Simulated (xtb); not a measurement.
xtb input (GFN2-xTB):

```bash
xtb mol.xyz --gfn 2 --sp --chrg 1 --uhf 0
```
mol.xyz:
```
3

Ga     0.03908312     0.00901922     0.02739589
H     -0.34102489    -1.49850867    -0.35503713
H     -0.87055175     1.21891281    -0.49423555
```

Output:

```
           -------------------------------------------------
          |                Calculation Setup                |
           -------------------------------------------------

           -------------------------------------------------
          |                 G F N 2 - x T B                 |
           -------------------------------------------------

        Reference                      10.1021/acs.jctc.8b01176
      * Hamiltonian:
        H0-scaling (s, p, d)           1.850000    2.230000    2.230000
        zeta-weighting                 0.500000
      * Dispersion:
        s8                             2.700000
        a1                             0.520000
        a2                             5.000000
        s9                             5.000000
      * Repulsion:
        kExp                           1.500000    1.000000
        rExp                           1.000000
      * Coulomb:
        alpha                          2.000000
        third order                    shell-resolved
        anisotropic                    true
        a3                             3.000000
        a5                             4.000000
        cn-shift                       1.200000
        cn-exp                         4.000000
        max-rad                        5.000000

          ...................................................
          :                      SETUP                      :
          :.................................................:
          :  # basis functions                  12          :
          :  # atomic orbitals                  11          :
          :  # shells                            5          :
          :  # electrons                         4          :
          :  max. iterations                   250          :
          :  Hamiltonian                  GFN2-xTB          :
          :  restarted?                      false          :
          :  GBSA solvation                  false          :
          :  PC potential                    false          :
          :  electronic temp.          300.0000000     K    :
          :  accuracy                    1.0000000          :
          :  -> integral cutoff          0.2500000E+02      :
          :  -> integral neglect         0.1000000E-07      :
          :  -> SCF convergence          0.1000000E-05 Eh   :
          :  -> wf. convergence          0.1000000E-03 e    :
          :  Broyden damping             0.4000000          :
          :  net charge                          1          :
          :  unpaired electrons                  0          :
          ...................................................

 iter      E             dE          RMSdq      gap      omega  full diag
   1     -1.6877161 -0.168772E+01  0.231E+01    2.85       0.0  T
   2     -1.6886617 -0.945570E-03  0.142E+01    2.70       1.0  T
   3     -1.6890314 -0.369685E-03  0.103E+00    2.50       1.0  T
   4     -1.6890879 -0.564961E-04  0.663E-01    2.55       1.0  T
   5     -1.6891149 -0.270473E-04  0.704E-02    2.54       1.0  T
   6     -1.6891151 -0.156450E-06  0.214E-02    2.54       2.7  T
   7     -1.6891151 -0.335122E-07  0.246E-03    2.54      23.5  T
   8     -1.6891151 -0.793927E-10  0.635E-04    2.54      90.9  T
   9     -1.6891151 -0.484848E-10  0.229E-05    2.54    2519.3  T

   *** convergence criteria satisfied after 9 iterations ***

         #    Occupation            Energy/Eh            Energy/eV
      -------------------------------------------------------------
         1        2.0000           -0.8269653             -22.5029
         2        2.0000           -0.6695036             -18.2181 (HOMO)
         3                         -0.5762238             -15.6798 (LUMO)
         4                         -0.4378604             -11.9148
         5                         -0.3775124             -10.2726
         6                         -0.3647043              -9.9241
         7                         -0.3030453              -8.2463
       ...                                ...                  ...
        11                          0.7857185              21.3805
      -------------------------------------------------------------
                  HL-Gap            0.0932798 Eh            2.5383 eV
             Fermi-level           -0.6228637 Eh          -16.9490 eV

 SCC (total)                   0 d,  0 h,  0 min,  0.004 sec
 SCC setup                      ...        0 min,  0.000 sec (  3.045%)
 Dispersion                     ...        0 min,  0.000 sec (  0.830%)
 classical contributions        ...        0 min,  0.000 sec (  0.594%)
 integral evaluation            ...        0 min,  0.001 sec ( 32.402%)
 iterations                     ...        0 min,  0.002 sec ( 51.989%)
 molecular gradient             ...        0 min,  0.000 sec (  6.635%)
 printout                       ...        0 min,  0.000 sec (  3.917%)

         :::::::::::::::::::::::::::::::::::::::::::::::::::::
         ::                     SUMMARY                     ::
         :::::::::::::::::::::::::::::::::::::::::::::::::::::
         :: total energy              -1.683442433231 Eh    ::
         :: gradient norm              0.019907627883 Eh/a0 ::
         :: HOMO-LUMO gap              2.538271905582 eV    ::
         ::.................................................::
         :: SCC energy                -1.689115099692 Eh    ::
         :: -> isotropic ES            0.142058573572 Eh    ::
         :: -> anisotropic ES         -0.005123830361 Eh    ::
         :: -> anisotropic XC          0.002435933526 Eh    ::
         :: -> dispersion             -0.000307499016 Eh    ::
         :: repulsion energy           0.005672666461 Eh    ::
         :: add. restraining           0.000000000000 Eh    ::
         :: total charge               1.000000000000 e     ::
         :::::::::::::::::::::::::::::::::::::::::::::::::::::

           -------------------------------------------------
          |                Property Printout                |
           -------------------------------------------------

    * Orbital Energies and Occupations

         #    Occupation            Energy/Eh            Energy/eV
      -------------------------------------------------------------
         1        2.0000           -0.8269653             -22.5029
         2        2.0000           -0.6695036             -18.2181 (HOMO)
         3                         -0.5762238             -15.6798 (LUMO)
         4                         -0.4378604             -11.9148
         5                         -0.3775124             -10.2726
         6                         -0.3647043              -9.9241
         7                         -0.3030453              -8.2463
         8                         -0.2982829              -8.1167
         9                         -0.2955399              -8.0421
        10                          0.3391592               9.2290
        11                          0.7857185              21.3805
      -------------------------------------------------------------
                  HL-Gap            0.0932798 Eh            2.5383 eV
             Fermi-level           -0.6228637 Eh          -16.9490 eV

     #   Z          covCN         q      C6AA      α(0)
     1  31 Ga       1.777     0.741   201.317    31.870
     2   1 H        0.888     0.130     1.542     1.943
     3   1 H        0.888     0.130     1.542     1.943

 Mol. C6AA /au·bohr⁶  :        274.843783
 Mol. C8AA /au·bohr⁸  :      25189.357052
 Mol. α(0) /au        :         35.757068

Wiberg/Mayer (AO) data.
largest (>0.10) Wiberg bond orders for each atom

 ---------------------------------------------------------------------------
     #   Z sym  total        # sym  WBO       # sym  WBO       # sym  WBO
Note: The following floating-point exceptions are signalling: IEEE_DENORMAL
normal termination of xtb
 ---------------------------------------------------------------------------
     1  31 Ga   1.384 --     3 H    0.692     2 H    0.692
     2   1 H    0.983 --     1 Ga   0.692     3 H    0.291
     3   1 H    0.983 --     1 Ga   0.692     2 H    0.291
 ---------------------------------------------------------------------------

Topologies differ in total number of bonds
Writing topology from bond orders to xtbtopo.mol

molecular dipole:
                 x           y           z       tot (Debye)
 q only:       -0.242      -0.056      -0.170
   full:        0.316       0.073       0.221       0.997
molecular quadrupole (traceless):
                xx          xy          yy          xz          yz          zz
 q only:       -0.542      -0.381       1.438       0.387      -0.048      -0.895
  q+dip:       -0.500      -0.400       1.693       0.823       0.009      -1.193
   full:        0.526       0.333      -1.124      -0.033       0.085       0.598

           -------------------------------------------------
          | TOTAL ENERGY               -1.683442433231 Eh   |
          | GRADIENT NORM               0.019907627883 Eh/α |
          | HOMO-LUMO GAP               2.538271905582 eV   |
           -------------------------------------------------

------------------------------------------------------------------------
------------------------------------------------------------------------
 total:
 SCF:
```

This state (charge 1, singlet) is run at the relaxed geometry of the species with charge 0 and multiplicity 2.
